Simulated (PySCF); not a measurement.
# Static response to an electric field

Species: C5H2ClNP2.
Geometry (GFN2-xTB, Å), atoms numbered from 1 in this order:
```xyz
11
C5H2ClNP2 angstrom
N     -3.4691    0.6846    1.2053
C     -2.3980    0.4822    0.8491
C     -1.0841    0.2231    0.3932
C     -0.9656   -0.5074   -0.7774
P      0.4568   -1.0087   -1.6288
C      1.7119   -0.3387   -0.6045
Cl     3.3113   -0.6762   -1.2054
C      1.6126    0.3830    0.5554
P      0.1843    0.8852    1.4093
H     -1.8957   -0.8201   -1.2444
H      2.5408    0.6957    1.0224
```

Level: CAM-B3LYP/def2-SVPD (PySCF), static field, nuclei fixed, core orbitals frozen in the response. The polarisability tensor in these axes (au):

```
x   171.60 -10.95 -20.99
y   -10.95  91.06  31.50
z   -20.99  31.50 122.70
```

Task: Diagonalise the tensor; give its mean and Δα, where Δα² is half the sum of the squared differences of the eigenvalues.

Result: Principal values 71.59, 129.04 and 184.71 au; mean 128.45 au = 19.03 Å³ = 21.18 × 10⁻⁴⁰ C²·m²/J; Δα = 97.97 au (76 % of the mean).

Task: What is the dipole moment, and where does it point?

Result: (2.92, -0.51, -0.90) D, 3.10 D in size, pointing from the negative to the positive side. Measured along this direction, the outermost atoms are N1 at the negative end and Cl7 at the positive end.

Task: How large is μ²/3kT at 250 K beside α?

Result: In Gaussian units μ²/3kT = 92.57 Å³ against 19.03 Å³, a ratio of 4.86; the Debye molar polarisation (4π/3)N_A(α + μ²/3kT) is 281.5 cm³/mol, leaving out the vibrational part.

Task: Directions of the eigenvectors, and the extent of the frame along each?

Result: Largest value along (0.87, -0.24, -0.42), where the nuclei span 7.27 Å; middle along (0.48, 0.47, 0.74), 4.53 Å; least along (-0.02, 0.85, -0.53), 0.01 Å. The response follows the extents in order.

Task: Traceless (Buckingham) quadrupole moment about the centre of nuclear charge: eigenvalues?

Result: -24.53, 9.19, 15.34 D·Å. The values depend on the origin, since the dipole doesn't vanish. The electronic extent ⟨r²⟩ about the same centre is 2003 bohr², a root-mean-square distance of 2.55 Å for the 86 electrons.

Task: What would n − 1 = 2πNα be for an ideal gas of these molecules at 400 K and 1 atm, electronic part alone?

Result: N = p/kT = 1.8347 × 10¹⁹ cm⁻³, so n − 1 = 2π × N × 19.03 × 10⁻²⁴ cm³ = 2194 × 10⁻⁶ at long wavelengths, for an ideal gas.

Task: Form Σ f/ω² (atomic units) for the 8 lowest TDDFT singlets, given as eV and f, and set it beside the mean polarisability, which is this sum over all singlets: 4.00, 0.0293; 4.10, 0.1237; 4.59, 0.0186; 4.81, 0.0034; 5.11, 0.4832; 5.28, 0.0029; 5.54, 0.0000; 5.70, 0.0008.

Result: They add up to 21.36 au, 16.6 % of the 128.45 au; the largest single term is 13.70 au, from the state at 5.11 eV. Terms in order: 1.35, 5.44, 0.65, 0.11, 13.70, 0.08, 0.00, 0.02 au. Higher excitations give the rest. The strengths listed sum to 0.662.

Geometry: GFN2-xTB; no solvent, vibrations or thermal averaging.

Cost: the TDDFT CAM-B3LYP/def2-SVPD run behind this (11 atoms in its input) took 45 s (wall time) on one thread of Arm Neoverse V1, with a peak memory of 0.97 GiB. The host was shared with other jobs, which can slow a run.
